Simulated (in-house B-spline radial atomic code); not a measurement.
Settings and results of a run for Fr VIII (Fr7+) (with a hole in an inner shell). Computed with a radial B-spline atomic code at the basis-set limit: Dirac-Hartree-Fock, average of the jj configuration, Fermi nucleus of rms radius 5.6951 fm.

In the input, a minus or plus after the letter marks the j = l - 1/2 or j = l + 1/2 subshell.

Command:
```bash
python run_scf.py task.json out
```
Settings (nuclear radius in fm, mass in u):
```
Z                87
configuration    1s1 2s2 2p6 3s2 3p6 3d10 4s2 4p6 4d-4 4d+5 4f14 5s2 5p6 5d10 6s2 6p2
hamiltonian      dirac
method           hf
spin_polarised   False
nucleus          fermi
rms_radius       5.6951
atomic_mass      223.01973
speed_of_light   137.035999084
```

Output (hartree, bohr):
```
 radial grid: 68 intervals, B-splines of order 8, outer radius 24.9351 bohr

 iter        energy (Eh)    residual
    1      -20515.936323    1.26e+00
    2      -20531.098382    5.62e-01
    3      -20536.080883    1.29e-01
    4      -20536.334374    4.44e-02
    5      -20536.354723    1.26e-02
    6      -20536.357669    3.59e-03
    7      -20536.357762    4.67e-04
    8      -20536.357764    3.55e-05
    9      -20536.357764    1.11e-06
   10      -20536.357764    1.56e-07

 total energy                    -20536.35776
 kinetic                           24052.4022
 electron-nucleus                 -52755.1368
 electron-electron                  8166.3768

 first-order corrections (not in the total)
   Gaunt                            18.1887
   retardation                      -2.4303
   frequency dependence             -0.4187
   self-energy                      16.6930
   Uehling                          -3.7017
   Wichmann-Kroll                    0.1842
   recoil                            0.0315

 orbital      occ     eigenvalue          <r>       <r^2>       <1/r>     <1/r^2>       <r^4>       r_max    small
 1s1/2      1.000     -3803.9728    0.0147735 0.000305051     111.569       32644 4.27156e-07    0.008925  1.12e-01
 2s1/2      2.000      -709.5959    0.0608881  0.00446217      28.248     5071.48 3.53662e-05     0.05236  2.67e-02
 2p1/2      2.000      -687.0708    0.0494733  0.00308574     28.1543     1609.14 2.02483e-05     0.03767  2.67e-02
 2p3/2      4.000      -575.5364    0.0590103  0.00424258     21.5952     639.034 3.53873e-05     0.04596  2.31e-02
 3s1/2      2.000      -182.2027     0.157864   0.0286748     10.3431     1188.29  0.00124853      0.1469  9.13e-03
 3p1/2      2.000      -170.8694     0.148347   0.0257626     10.2501     388.774  0.00105857       0.136  9.07e-03
 3p3/2      4.000      -145.1810     0.165478   0.0318397      8.5283     157.272  0.00159153      0.1525  8.01e-03
 3d3/2      4.000      -125.6162     0.143152   0.0240562     8.42431     89.2802  0.00102282      0.1177  7.89e-03
 3d5/2      6.000      -120.2042     0.148512   0.0257739      8.0468     79.8015  0.00116222      0.1223  7.59e-03
 4s1/2      2.000       -49.1458     0.344243    0.133794     4.42048     316.762   0.0256416      0.3276  3.24e-03
 4p1/2      2.000       -43.9221     0.342666    0.133618     4.31767      102.61   0.0261736      0.3233  3.15e-03
 4p3/2      4.000       -37.1435     0.376019    0.160592     3.74469     42.4401   0.0376829      0.3549  2.77e-03
 4d3/2      4.000       -28.3564     0.374421    0.161544     3.56408     23.0411    0.040361      0.3436  2.57e-03
 4d5/2      5.000       -27.0630     0.387271    0.173083     3.42302     20.5613   0.0470986      0.3538  2.45e-03
 4f5/2      6.000       -15.2840     0.379341     0.16889     3.14329     12.0159   0.0514204      0.3049  2.11e-03
 4f7/2      8.000       -14.8883     0.384712    0.173619     3.09552     11.6202   0.0543047      0.3089  2.06e-03
 5s1/2      2.000       -13.3397     0.730836     0.59616     1.91784     75.6594    0.498211      0.6894  9.71e-04
 5p1/2      2.000       -11.2226     0.762574     0.65207     1.81395     23.3687    0.607972      0.7108  8.90e-04
 5p3/2      4.000        -9.7010     0.834418    0.780099     1.61052      9.8649    0.869282       0.777  7.69e-04
 5d3/2      4.000        -6.3717      0.93685    0.993141     1.40556     4.70086     1.47235      0.8458  6.10e-04
 5d5/2      6.000        -6.1288     0.962855     1.05097     1.37268     4.36691     1.65235      0.8722  5.99e-04
 6s1/2      2.000        -4.2938       1.5451      2.6475    0.856824     17.2775     9.65467       1.458  2.66e-04
 6p1/2      0.667        -3.6786      1.66926     3.09386    0.787218     5.11963     13.2516       1.568  2.31e-04
 6p3/2      1.333        -3.3614      1.80853     3.62505    0.714614     2.24357     18.0588       1.707  2.00e-04
```

Run time, properties included: 1.6 s on 1 thread of Arm Neoverse V1 (shared host).

For the Dirac Hamiltonian the kinetic term is c α·p + (β - 1)c².
